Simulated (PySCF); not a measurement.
Order these species by their calculated properties.

Species are written as SMILES; each is one conformer at its optimised geometry, gas phase, non-relativistic unless stated. Electronic properties by PySCF.

The conformers computed, where there is a choice (atom-mapped SMILES and torsion angles):
- `[CH2:1]=[CH:2][C:3]1([O:4][C:5]([F:6])([F:7])[F:8])[CH:9]=[CH:10]1`: C1–C2–C3–O4 -3°, C2–C3–O4–C5 -98°, C3–O4–C5–F6 171°
- `[CH3:1][CH2:2][CH2:3][C:4]([CH3:5])([CH3:6])[F:7]`: C1–C2–C3–C4 -172°, C2–C3–C4–C5 179°
- `[F:1][C:2]([F:3])([F:4])[CH2:5][c:6]1[cH:7][cH:8][o:9][cH:10]1`: F1–C2–C5–C6 61°, C2–C5–C6–C7 87°
- `[CH3:1][c:2]1[cH:3][o:4][c:5]([C:6](=[O:7])[Cl:8])[c:9]1[CH3:10]`: O4–C5–C6–O7 180°
- `[CH3:1][O:2][Si:3]([F:4])([O:5][CH3:6])[CH:7]1[CH2:8][CH2:9]1`: C1–O2–Si3–F4 -60°, O2–Si3–O5–C6 44°, O2–Si3–C7–C8 -152°
- `[CH3:1][CH2:2][CH2:3][SiH2:4][SiH2:5][SiH2:6][SiH3:7]`: C1–C2–C3–Si4 180°, C2–C3–Si4–Si5 180°, C3–Si4–Si5–Si6 -177°, Si4–Si5–Si6–Si7 57°
- `[CH3:1][C:2]#[C:3][C:4](=[O:5])[C:6]([F:7])([F:8])[CH2:9][F:10]`: C3–C4–C6–F7 133°, C4–C6–C9–F10 50°
- `[O:1]=[C:2]1[CH:3]=[CH:4][CH2:5][C@@H:6]1[C:7]([F:8])([F:9])[F:10]`: C5–C6–C7–F8 61°

The conformers of `C=CC[C@H](N)CCN` aren't listed.

Question: Rank by smallest rotational constant, highest first (GFN2-xTB).
A. `C([SiH2][SiH2][SiH2][SiH3])CC`
B. `C=CC1(OC(F)(F)F)C=C1`
C. `CCCC(C)(C)F`
D. `c1cc(co1)CC(F)(F)F`
E. `CO[Si](F)(OC)C1CC1`
F. `Cc1coc(C(=O)Cl)c1C`

Answer: C (1.409 GHz), B (0.942 GHz), E (0.848 GHz), D (0.753 GHz), F (0.586 GHz), A (0.327 GHz).

Question: By how much do the two ends of that ranking differ?

Answer: By 1.082 GHz, between `CCCC(C)(C)F` and `CCC[SiH2][SiH2][SiH2][SiH3]`.

Question: Rank by HOMO–LUMO gap, highest first (PBE0/pcSseg-1 at GFN2-xTB geometries).
A. `C1C([Si](OC)(OC)F)C1`
B. `CCCC(C)(C)F`
C. `CC1=COC(C(=O)Cl)=C1C`
D. `CC#CC(=O)C(F)(F)CF`

Answer: B (10.08 eV), A (9.38 eV), D (5.96 eV), C (5.39 eV).

Question: Rank by dipole moment, lowest first (PBE0/pcSseg-1 at GFN2-xTB geometries).
A. `CCC[SiH2][SiH2][SiH2][SiH3]`
B. `CCCC(C)(C)F`
C. `C(c1c(c(C)co1)C)(Cl)=O`
D. `C(C(F)(F)C(C#CC)=O)F`
E. `FC(F)(F)Cc1ccoc1`
F. `O=C1C=CC[C@@H]1C(F)(F)F`

Answer: A (1.02 D), B (1.77 D), E (2.11 D), D (3.13 D), F (4.56 D), C (5.22 D).

Question: Give the two extremes of that set in atomic units.

Answer: `CCC[SiH2][SiH2][SiH2][SiH3]`: 0.40 au; `Cc1coc(C(=O)Cl)c1C`: 2.05 au.

Question: Rank by HOMO energy, highest first (PBE0/pcSseg-1 at GFN2-xTB geometries).
A. `FC(F)(OC1(C=C1)C=C)F`
B. `CCCC(C)(C)F`
C. `CCC[SiH2][SiH2][SiH2][SiH3]`
D. `C=CC[C@H](N)CCN`
E. `CC#CC(=O)C(F)(F)CF`

Answer: D (-6.55 eV), A (-7.51 eV), C (-7.91 eV), E (-8.21 eV), B (-8.72 eV).

Cost: 9 timed runs behind this (PBE0/pcSseg-1 NMR shielding; inputs of 15 to 23 atoms) needed 25 to 75 s of wall time each (median 46 s), on one thread of various AMD EPYC, Arm Neoverse and Intel Xeon processors (where recorded). Some hosts were shared with other jobs, which can slow a run.
